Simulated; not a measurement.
Reaction (substitution at a C–C bond): `CCCCNC` + `[OH][Mg][O][SiH3]` → `C[O][Mg][O][SiH3]` + `CCCNC`

Gas-phase electronic energies from the program, PBE0-D4/def2-TZVP geometries. CCSD(T)/CBS is the MP2 limit (def2-TZVPP, def2-QZVPP) plus CCSD(T) − MP2 in def2-TZVPP, frozen cores. Functionals use def2-TZVPP. B3LYP here is the variant with VWN-RPA as its local correlation; programs differ in this. For Mg outer-core shells are correlated without core-valence functions, which leaves a few kJ/mol of doubt a bond. One conformer a species, not always the lowest.

Problem. Is it downhill or uphill in electronic energy at CCSD(T)/CBS, and by how much? (Best estimate.)

Solution. The program gave: Uphill: ΔE = +14.3 kcal/mol.

Problem. What do these levels give: r2SCAN-D4, B3LYP-D4, ωB97X-V, ωB97M-V, PBE, r2SCAN, MP2/def2-TZVPP, CCSD/def2-TZVPP, CCSD(T)/def2-TZVPP, SCS-MP2/def2-QZVPP, HF/CBS(def2), CCSD/CBS(def2)? (An estimate is asked.)

Solution. The program gave: r2SCAN-D4 13.5, B3LYP-D4 12.3, ωB97X-V 13.3, ωB97M-V 13.9, PBE 12.3, r2SCAN 13.2, MP2/def2-TZVPP 15.6, CCSD/def2-TZVPP 13.8, CCSD(T)/def2-TZVPP 14.1, SCS-MP2/def2-QZVPP 14.1, HF/CBS(def2) 10.5, CCSD/CBS(def2) 14.0 kcal/mol.

Largest T1 diagnostic among the species: 0.011.

In def2-TZVPP, CCSD(T) changes the Hartree–Fock value by +3.3 kcal/mol (the triples alone add +0.3 kcal/mol) and MP2 changes it by +4.8 kcal/mol. The D4 term adds +1.0 kcal/mol with B3LYP and +0.6 kcal/mol with PBE0; it sums over pairs of atoms, weighted by their polarisabilities, and B3LYP, whose exchange is more repulsive, gets the larger term.

Wall times of runs on species here (8 to 19 atoms): PBE0-D4/def2-TZVPP single point (4 runs), 1.6 to 3.2 s each on 2 to 4 threads, plus one NVIDIA H100 GPU for one of the runs; CCSD(T)/def2-TZVPP single point (4 runs), 8 s to 5.9 min each on 2 to 4 threads, plus one NVIDIA H100 GPU for one of the runs. They ran on various AMD EPYC, Arm Neoverse and Intel Xeon processors. The hosts and some GPUs were shared, so the times are rough. The program was a development build.
